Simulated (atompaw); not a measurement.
**PBEsol PAW (atompaw) dataset for tantalum, scalar-relativistic all-electron reference.**

```json
{
  "Element": "Ta (Z = 73)",
  "Generator": "atompaw 4.2.0.5",
  "Type": "PAW",
  "Functional": "PBEsol",
  "Relativity": "scalar-relativistic",
  "Frozen core": "[Kr] 4d10 4f14",
  "Valence charge": "13",
  "Reference configuration": "5s2 5p6 5d3 6s2 6p0",
  "Partial waves": "5s (bound): rc 1.75 bohr; 6s (bound): rc 2.20 bohr; 5p (bound): rc 1.40 bohr; 6p (bound, empty): rc 2.65 bohr; 5d (bound): rc 2.65 bohr; 5d channel at 1.4 Ry: rc 2.60 bohr",
  "Local potential": "ultrasoft scheme with l = 3 at 0.5 Ry, radius 2.65 bohr",
  "Core correction": "smooth core density matched at 2.15 bohr",
  "Augmentation charge": "sinc compensation charge, radius 2.10 bohr; PAW radius 2.65 bohr; waves and projectors: custom rrkj gramschmidtortho"
}
```

All-electron outer shells of the reference configuration (PBEsol, scalar-relativistic, ld1.x):

```csv
shell,level (eV),outermost node (bohr),outermost maximum (bohr)
4d,-222.03,0.22,0.46
5s,-73.03,0.54,0.98
5p,-39.42,0.58,1.13
4f,-24.73,–,0.44
6s,-5.47,1.32,2.78
5d,-3.62,0.65,1.58
6p,-1.36,1.59,3.85
```

(1) Estimate the cutoffs (Ry, on a coarse ladder) from which the occupation-weighted sum of valence levels, in a spherical-Bessel basis at the reference potential, stays within 10 and 1 mRy of its value at 400 Ry.

(2) What does a ghost test show?

(3) Is the overlap operator S = 1 + Σ q|β⟩⟨β| positive definite (Bessel basis up to 400 Ry)?

(4) Which valence shell sets the plane-wave cutoff?

Answers

(1) 40 Ry and 70 Ry.

(2) No extra level below or beside the all-electron valence levels (s, p, d, f tested).

(3) Yes: its lowest eigenvalue is 0.11 (s channel).

(4) 5p: its level needs 40 Ry to come within 1 mRy, against 21 Ry for 6s.

The atompaw run behind this took 33 s of wall time on one thread (processor not recorded).
